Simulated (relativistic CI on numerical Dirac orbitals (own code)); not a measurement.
Energy levels of Mt XXXVII

Computed by Dirac-Coulomb-Breit CI, orbitals from a KLI potential per configuration, model QED, unscaled Slater integrals (own radial code, finite nucleus).

Configuration list (outside the closed core [Kr] 4d10 4f14): 5s2 5p6 5d5, 5s2 5p6 5d4 5f, 5s2 5p5 5d6, 5s2 5p6 5d4 5g, 5s2 5p6 5d4 6s, 5s2 5p5 5d5 5f, 5s 5p6 5d6, 5s2 5p6 5d3 5f 6s, 5s2 5p6 5d4 6p, 5s2 5p5 5d5 5g, 5s 5p6 5d5 5f, 5s2 5p6 5d3 6s 6p, 5s2 5p6 5d4 6d, 5s2 5p6 5d4 7s, 5s2 5p6 5d3 6s2, 5s2 5p6 5d2 5f 6s2, 5s2 5p6 5d2 5g 6s2, 5s2 5p5 5d3 5f 6s2, 5p6 5d7, 5p5 5d8, 5p5 5d7 5f. Double excitations out of closed p, d and f shells are left out; levels of such configurations are missing from the list, as are those of other unlisted configurations, and high levels can miss mixing partners. These lack a partner that the ground configuration has and come out too high: 5s2 5p5 5d5 5g.

The lowest level is 5s2 5p6 5d5 2D_5/2, with 26 % of that term; Hund's rules for 5s2 5p6 5d5 give 6S with J = 5/2, of which the calculation keeps J, while another term leads.

```
No.   Configuration  Term     J  E (cm⁻¹)   %     Next component (%)  Landé g          jj configuration (%)
  1     5s2 5p6 5d5    2D   5/2         0  26                  23 4P    1.252                    5d5/2 (98)
  2     5s2 5p6 5d5    6S   5/2    228101  32                  22 2F    1.333          5d3/2^3 5d5/2^2 (97)
  3     5s2 5p6 5d5    4G   7/2    258364  30                  24 2F    1.174          5d3/2^3 5d5/2^2 (99)
  4     5s2 5p6 5d5    2H  11/2    263727  45                  29 4G    1.099          5d3/2^3 5d5/2^2 (99)
  5     5s2 5p6 5d5    4D   3/2    264013  39                  26 4P    1.138          5d3/2^3 5d5/2^2 (99)
  6     5s2 5p6 5d5    2G   9/2    276846  35                  23 4G    1.134          5d3/2^3 5d5/2^2 (98)
  7     5s2 5p6 5d5    2D   5/2    287869  38                  22 4D    1.127          5d3/2^3 5d5/2^2 (97)
  8     5s2 5p6 5d5    2F   7/2    297756  40                  36 2G    1.064          5d3/2^3 5d5/2^2 (98)
  9     5s2 5p6 5d5    4P   1/2    298873  35                  35 2S    1.733          5d3/2^3 5d5/2^2 (96)
 10     5s2 5p6 5d5    2D   3/2    350161  64                  18 4F    0.801          5d3/2^3 5d5/2^2 (96)
 11     5s2 5p6 5d5    6S   5/2    484668  38                  25 2D    1.340          5d3/2^2 5d5/2^3 (96)
 12     5s2 5p6 5d5    4D   7/2    507795  52                  42 4G    1.214          5d3/2^2 5d5/2^3 (99)
 13     5s2 5p6 5d5    4G  11/2    510423  50                  48 2I    1.098          5d3/2^2 5d5/2^3 (99)
 14     5s2 5p6 5d5    4G   9/2    515220  64                  34 2G    1.147          5d3/2^2 5d5/2^3 (98)
 15     5s2 5p6 5d5    2I  13/2    525856  99    1 5s2 5p5 5d5 5f 2I    1.073          5d3/2^2 5d5/2^3 (99)
 16     5s2 5p6 5d5    4D   1/2    526565  78                  19 2S    0.433          5d3/2^2 5d5/2^3 (98)
 17     5s2 5p6 5d5    2F   5/2    534524  42                  32 4D    1.018          5d3/2^2 5d5/2^3 (98)
 18     5s2 5p6 5d5    4P   3/2    535825  53                  35 4F    1.166          5d3/2^2 5d5/2^3 (98)
 19     5s2 5p6 5d5    2H   9/2    552476  51                  48 4F    1.110          5d3/2^2 5d5/2^3 (99)
 20     5s2 5p6 5d5    2G   7/2    555617  60                  35 2F    0.989          5d3/2^2 5d5/2^3 (99)
 21     5s2 5p6 5d5    2D   3/2    560800  82                  16 4D    0.869          5d3/2^2 5d5/2^3 (96)
 22     5s2 5p6 5d5    4F   5/2    562439  65                  26 2D    1.056          5d3/2^2 5d5/2^3 (99)
 23     5s2 5p6 5d5    4P   1/2    580128  49                  43 2P    1.754          5d3/2^2 5d5/2^3 (93)
 24     5s2 5p6 5d5    2G   7/2    581845  48                  31 2F    1.034          5d3/2^2 5d5/2^3 (98)
 25     5s2 5p6 5d5    2G   9/2    602177  80                  11 2H    1.104          5d3/2^2 5d5/2^3 (98)
 26     5s2 5p6 5d5    2P   3/2    638827  74                  23 2D    1.185          5d3/2^2 5d5/2^3 (98)
 27     5s2 5p6 5d5    2D   5/2    653423  81                   9 2F    1.184          5d3/2^2 5d5/2^3 (97)
 28     5s2 5p6 5d5    4P   5/2    773998  33                  26 2F    1.260            5d3/2 5d5/2^4 (98)
 29     5s2 5p6 5d5    2F   7/2    798708  28                  27 4F    1.188            5d3/2 5d5/2^4 (99)
 30     5s2 5p6 5d5    2H  11/2    804424  54                  26 2I    1.079            5d3/2 5d5/2^4 (99)
 31     5s2 5p6 5d5    4D   3/2    806679  32                  28 2D    1.026            5d3/2 5d5/2^4 (99)
 32     5s2 5p6 5d5    2G   9/2    820327  49                  20 4F    1.122            5d3/2 5d5/2^4 (98)
 33     5s2 5p6 5d5    2D   5/2    833402  56                  23 2F    1.113            5d3/2 5d5/2^4 (97)
 34     5s2 5p6 5d5    2G   7/2    840683  48                  37 2F    1.025            5d3/2 5d5/2^4 (98)
 35     5s2 5p6 5d5    2P   1/2    856562  41                  38 2S    1.400            5d3/2 5d5/2^4 (96)
 36     5s2 5p6 5d5    2D   3/2    905371  74                  15 2P    0.852            5d3/2 5d5/2^4 (97)
 37     5s2 5p6 5d5    2D   5/2   1086500  36                  23 2F    1.167                  5d5/2^5 (98)
 38     5s2 5p5 5d6   4G°  11/2   1511072  43                 31 6F°    1.278          5p3/2^3 5d5/2^2 (96)
 39     5s2 5p5 5d6   2D°   5/2   1530763  30                 24 4P°    1.253          5p3/2^3 5d5/2^2 (95)
 40     5s2 5p5 5d6   4D°   7/2   1531106  34                 21 2F°    1.272          5p3/2^3 5d5/2^2 (87)
 41     5s2 5p5 5d6   4F°   9/2   1543542  40                 23 2G°    1.258          5p3/2^3 5d5/2^2 (96)
 42  5s2 5p6 5d4 5f   4G°   5/2   1549272  24                 20 2F°    0.909            5d3/2^4 5f5/2 (83)
 43     5s2 5p5 5d6   2P°   1/2   1569036  41                 21 4D°    1.133          5p3/2^3 5d5/2^2 (96)
 44     5s2 5p5 5d6   4D°   7/2   1601500  32                 24 2F°    1.229          5p3/2^3 5d5/2^2 (88)
 45     5s2 5p5 5d6   2P°   3/2   1622372  32                 19 4P°    1.411          5p3/2^3 5d5/2^2 (89)
 46     5s2 5p5 5d6   2P°   3/2   1630934  23                 16 2D°    1.375          5p3/2^3 5d5/2^2 (82)
 47     5s2 5p5 5d6   2D°   5/2   1634212  16                 13 2F°    1.128          5p3/2^3 5d5/2^2 (59)
 48  5s2 5p6 5d4 5f   4G°   7/2   1679414  18                 17 4F°    1.126            5d3/2^4 5f7/2 (70)
 49     5s2 5p5 5d6   6F°   9/2   1756594  42                 19 4F°    1.351  5p3/2^3 5d3/2^3 5d5/2^3 (94)
 50     5s2 5p5 5d6   6F°  11/2   1759047  44                 20 2H°    1.245  5p3/2^3 5d3/2^3 5d5/2^3 (94)
 51     5s2 5p5 5d6   6D°   7/2   1770385  18                 18 4F°    1.357  5p3/2^3 5d3/2^3 5d5/2^3 (88)
 52     5s2 5p5 5d6   4H°  13/2   1772301  66                 20 4I°    1.179  5p3/2^3 5d3/2^3 5d5/2^3 (96)
 53     5s2 5p5 5d6   4P°   5/2   1775257  20                 17 4F°    1.267  5p3/2^3 5d3/2^3 5d5/2^3 (91)
 54     5s2 5p5 5d6   2D°   3/2   1777558  23                 20 4F°    1.122  5p3/2^3 5d3/2^3 5d5/2^3 (91)
 55  5s2 5p6 5d4 5f   6H°   5/2   1781078  16                 14 4G°    1.016      5d3/2^3 5d5/2 5f5/2 (69)
 56     5s2 5p5 5d6   6D°   9/2   1783003  20                 18 4F°    1.201  5p3/2^3 5d3/2^3 5d5/2^3 (91)
 57     5s2 5p5 5d6   2F°   7/2   1789581  34                 19 4G°    1.116  5p3/2^3 5d3/2^3 5d5/2^3 (92)
 58  5s2 5p6 5d4 5f   6H°   7/2   1795194  24                 21 4G°    0.998      5d3/2^3 5d5/2 5f5/2 (81)
 59  5s2 5p6 5d4 5f   4F°   3/2   1796580  30                 20 6G°    0.693      5d3/2^3 5d5/2 5f5/2 (80)
 60  5s2 5p6 5d4 5f   2I°  11/2   1801831  19                 17 4K°    1.003      5d3/2^3 5d5/2 5f5/2 (73)
 61     5s2 5p5 5d6   4I°  15/2   1803013  67                 31 2K°    1.154  5p3/2^3 5d3/2^3 5d5/2^3 (96)
 62     5s2 5p5 5d6   2G°   9/2   1804146  15                 11 2H°    1.041  5p3/2^3 5d3/2^3 5d5/2^3 (50)
 63     5s2 5p5 5d6   4P°   1/2   1804685  35                 22 4D°    1.757  5p3/2^3 5d3/2^3 5d5/2^3 (92)
 64     5s2 5p5 5d6   2D°   3/2   1804733  20                 19 2P°    1.094  5p3/2^3 5d3/2^3 5d5/2^3 (83)
 65     5s2 5p5 5d6   4F°   5/2   1807266  12                 10 4D°    1.073  5p3/2^3 5d3/2^3 5d5/2^3 (59)
 66     5s2 5p5 5d6   4G°  11/2   1810240  31                 20 4H°    1.124  5p3/2^3 5d3/2^3 5d5/2^3 (78)
 67     5s2 5p5 5d6   4H°  13/2   1812812  42                 39 2I°    1.136  5p3/2^3 5d3/2^3 5d5/2^3 (92)
 68     5s2 5p5 5d6   2G°   9/2   1819504  17                 14 4F°    1.046  5p3/2^3 5d3/2^3 5d5/2^3 (50)
 69  5s2 5p6 5d4 5f   2G°   9/2   1821128  18                 15 2H°    1.095      5d3/2^3 5d5/2 5f5/2 (59)
 70     5s2 5p5 5d6   4D°   7/2   1822353  15  12 5s2 5p6 5d4 5f 2G°    1.088      5d3/2^3 5d5/2 5f5/2 (48)
```

Energies count from the lowest computed level; ° marks odd parity. Filled j subshells are mostly left out of the jj labels.

The mean weight of the leading LS term, summed over parents, in these 70 levels is 41 %, and that of the leading jj configuration (from the same eigenvectors) 90 %, so jj coupling describes them better and the LS labels are nominal.

At this charge energies of transitions that change n are usually good to better than 1 %, and those within a shell (Δn = 0) to a few per cent. Terms inside the open d or f shell come out 10 to 20 % too wide with unscaled integrals.

LS names give the leading component of a level, which can be under half, so a name can repeat, a term be missing and a line seem to break the LS rules.

Timing: the calculation behind this took 26 s of wall time on one thread of Intel Xeon Platinum 8259CL (Skylake/Cascade Lake). The host was shared, so the time is rough.
